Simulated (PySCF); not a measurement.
C₅H₇F, SMILES C1C(=C)[C@@H](F)C1. Atoms are numbered in the order given.

```xyz
13

C      1.7440     0.8157     0.5438
C      0.4755     0.6170     0.2052
C     -0.8772     1.0201     0.7717
C     -1.4456    -0.2933     0.1622
C     -0.1923    -0.3654    -0.7331
F      0.4053    -1.5890    -0.8948
H      2.0199     1.5034     1.3495
H      2.5477     0.2789     0.0303
H     -0.9426     1.1442     1.8628
H     -1.2861     1.9216     0.2869
H     -1.4179    -1.1162     0.8915
H     -2.4276    -0.2618    -0.3311
H     -0.3674     0.0659    -1.7357
```

Coordinates come from a ωB97X-D3(BJ)/def2-SVP optimisation. The structure was generated by enumeration; whether it is a known compound was not checked.

These are CAM-B3LYP/def2-TZVP run with PySCF values and carry that method's errors.

Atomic charges (e):

```
atom  Löwdin  meta-Löwdin    IAO  Mulliken
----  ------  -----------  -----  --------
C1     -0.19        -0.28  -0.33     -0.31
C2     -0.18         0.01   0.01     -0.04
C3     -0.19        -0.22  -0.27     -0.19
C4     -0.21        -0.22  -0.27     -0.21
C5     -0.29         0.20   0.18      0.16
F6      0.11        -0.32  -0.33     -0.23
H7      0.13         0.12   0.15      0.13
H8      0.13         0.13   0.16      0.14
H9      0.13         0.12   0.15      0.12
H10     0.14         0.12   0.14      0.12
H11     0.14         0.12   0.15      0.11
H12     0.13         0.11   0.14      0.11
H13     0.14         0.11   0.14      0.08
```

### Question
Give the Mayer and Wiberg (Löwdin basis) orders of the bonds. (Estimate from the structure and the level; the computed values follow.)

### Answer

| bond | Mayer | Wiberg |
|---|---|---|
| C1–C2 | 1.85 | 2.10 |
| C2–C3 | 0.95 | 1.12 |
| C3–C4 | 0.97 | 1.15 |
| C2–C5 | 0.96 | 1.09 |
| C4–C5 | 0.98 | 1.14 |
| C5–F6 | 1.05 | 1.66 |
| C1–H7 | 0.97 | 0.89 |
| C1–H8 | 0.96 | 0.88 |
| C3–H9 | 0.96 | 0.87 |
| C3–H10 | 0.95 | 0.85 |
| C4–H11 | 0.95 | 0.85 |
| C4–H12 | 0.98 | 0.88 |
| C5–H13 | 0.99 | 0.83 |
